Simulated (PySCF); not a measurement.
# Identify the compound

The spectra below were simulated for a compound C10H14.

1H NMR (400 MHz, computed): δ 7.22 (t, 1H), 7.01 (s, 1H), 7.01 (d, 2H), 2.45 (q, 4H), 1.15 (t, 6H).

13C{1H} NMR (computed): δ 152.3 (C), 134.7 (CH), 134.5 (CH), 131.7 (CH), 34.8 (CH2), 22.1 (CH3).

Method: shieldings: GIAO B3LYP/pcSseg-1, structure optimised with PBE0-D3(BJ)/def2-SVP, in PySCF 2.14 (single conformer, rapidly exchanging positions averaged, relativity neglected, no solvent model).

Chemical shifts δ = σref − σ; TMS for 1H (σref 31.38) and 13C (σref 179.24), all at this level.

Deduce the structure.

Results:


The formula gives 4 degrees of unsaturation (1 ring in the answer). 6 carbon signals for 10 carbons: some carbons are equivalent by symmetry or fast rotation. Carbon types of the structure: 2 × C, 4 × CH, 2 × CH2, 2 × CH3, which accounts for all hydrogens. δC 152.3: substituted aromatic carbon. δC 134.7, 134.5, 131.7: aromatic CH; the aromatic region. δC 34.8: sp3 CH2 on an aromatic ring; saturated and bonded to C and H only. δC 22.1: methyl carbon; a saturated carbon with 1 carbon neighbour and no heteroatom attached. δH 7.22, 7.01, 7.01: hydrogen on an aromatic CH; ring-current deshielding. δH 2.45: hydrogen on an sp3 CH2 on an aromatic ring; benzylic-type position, deshielded by the ring. δH 1.15: hydrogen on a methyl carbon.

The compound is m-diethylbenzene (C(C)C1=CC(CC)=CC=C1).

This is the structure that produced the data.

Shifts are as computed. Against solution values, carbons near 30 ppm lie about +2 ppm off and those near 130 ppm about +6 ppm. Of 1211 compounds with measured shifts, 218 miss one by over three times the rms of a fit or turn the order of signals round; such compounds aren't used in these exercises. No couplings were computed; multiplicities are counted from neighbouring protons, with m where these are inequivalent, close in shift, in a saturated or five-membered ring or joined by F or P, and br s for small geminal =CH2 splittings.

Time and hardware: the B3LYP/pcSseg-1 NMR shielding run behind this (24 atoms in its input) took 69 s of wall time on one thread (processor not recorded).
